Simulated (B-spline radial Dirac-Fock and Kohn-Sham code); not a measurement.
## K-line shifts caused by a second vacancy in Ds⁷⁰⁺

System: darmstadtium as Ds⁷⁰⁺, [Kr] 4d4 (predicted ground configuration).

Input of the calculation (task.json; shells as n, l, electrons):

```json
{"items": [{
  "Z": 110,
  "q": 70,
  "cfg": [[1, 0, 2], [2, 0, 2], [2, 1, 6], [3, 0, 2], [3, 1, 6], [3, 2, 10], [4, 0, 2], [4, 1, 6], [4, 2, 4]],
  "A": 282,
  "rrms": 6.0522,
  "do": ["binding", "quiet", "double"]
}]}
```

Run with: `python xray_run.py task.json out`

Level of theory: ΔSCF Dirac-Fock with Breit, self-energy and vacuum polarisation, finite nucleus, configuration average; a B-spline atomic structure program. Each two-hole energy is an average over J within one jj subconfiguration, not an observable level; in light atoms, where LS coupling holds, the j-resolved values are not observed lines, and for a K spectator the Kα1 hypersatellite is nearly forbidden. The model has no electron correlation.

Lines without a spectator: Kα2 (K-L2) 145957.7 eV, Kα1 (K-L3) 155628.0 eV, Kβ3 (K-M2) 172460.8 eV, Kβ1 (K-M3) 174874.3 eV. Shifts in eV with one spectator hole (a dash: not computed, or left out as unreliable):

```
spectator hole      Kα2      Kα1      Kβ3      Kβ1
        K (1s)  +2001.7  +2404.9  +2684.6  +2786.0
    L2 (2p1/2)   +323.8   +522.6        –   +808.5
    L3 (2p3/2)   +119.5   +175.7   +379.0        –
    M2 (3p1/2)        –    +99.3   +150.6   +185.2
    M3 (3p3/2)   +24.29        –    +83.8    +95.7
    M4 (3d3/2)    +5.65    +7.31        –        –
    M5 (3d5/2)    -0.87    +7.97        –        –
```
